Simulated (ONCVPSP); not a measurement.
## PW91 ONCV dataset for palladium (Pd), fully relativistic all-electron reference.

The input file (ONCVPSP 4.0.1):

```
# ATOM AND REFERENCE CONFIGURATION
# atsym  z   nc   nv     iexc    psfile
  Pd 46.00    7    2  -109134      upf
#
#   n    l    f
    1    0    2.00
    2    0    2.00
    2    1    6.00
    3    0    2.00
    3    1    6.00
    3    2   10.00
    4    0    2.00
    4    1    6.00
    4    2    9.50
#
# PSEUDOPOTENTIAL AND OPTIMIZATION
# lmax
    2
#
#   l,   rc,      ep,       ncon, nbas, qcut
    0    1.70    0.18    4    7    3.00
    1    1.30    0.00    4    7    9.80
    2    1.90    0.00    4    8    6.70
#
# LOCAL POTENTIAL
# lloc, lpopt,  rc(5),   dvloc0
    4    3    1.15    1.00
#
# VANDERBILT-KLEINMAN-BYLANDER PROJECTORs
# l, nproj, debl
    0    3    3.70
    1    2    3.40
    2    3    1.80
#
# MODEL CORE CHARGE
# icmod, fcfact, rcfact
    3    2.50    1.75
#
# LOG DERIVATIVE ANALYSIS
# epsh1, epsh2, depsh
   -4.00    5.00    0.02
#
# OUTPUT GRID
# rlmax, drl
    6.00    0.01
#
# TEST CONFIGURATIONS
# ncnf
    4
# nvcnf
#   n    l    f
    2
    4    1    6.00
    4    2   10.00
#
    2
    4    1    6.00
    4    2    9.00
#
    2
    4    1    6.00
    4    2    8.00
#
    2
    4    1    6.00
    4    2    7.00
#
```

Command:

```bash
oncvpspr.x < Pd.dat > Pd.out
```

The program printed (shortened: citation, most of the input echo, consistency checks and plot data are left out):

```
[... start of the log left out ...]
    4    2    9.50    -3.2706848D-01    -3.4389760D-01

Reference configufation results
  iterations    33
  all-electron total energy (Ha)   -5.04762640D+03

Begin loop to  construct optimized pseudo wave functions
and semi-local pseudopoentials for all angular momenta

WARNING wellstate: moderately localized bound state found for n= 5 l=  0
WARNING scattering state with energy  0.05000000
WARNING will be used for the first projector

   Wellstate for l =  0  n =  6 kap= -1
     eigenvalue =   0.0500
     asymptotic potential =   0.5500
     half-point radius = 11.2013

   Wellstate for l =  0  n =  7 kap= -1
     eigenvalue =   3.7500
     asymptotic potential =   4.2500
     half-point radius =  3.1623

   Wellstate for l =  0  n =  8 kap= -1
     eigenvalue =   7.4500
     asymptotic potential =   7.9500
     half-point radius =  3.0054

Calculating optimized projector #   1

 for l=   0

    Fraction of norm inside rc  0.033510
    Optimizing pswf for qcut=   2.99 a_B^-1,  ecut=   4.48 Ha

optimize: ERROR ps0norm > uunorm, code will stop
```

The run stopped because the continuity conditions at rc already need more norm inside rc than the all-electron wave has, so norm conservation cannot be met.

The run took about 0.35 s on one core of a shared server CPU.
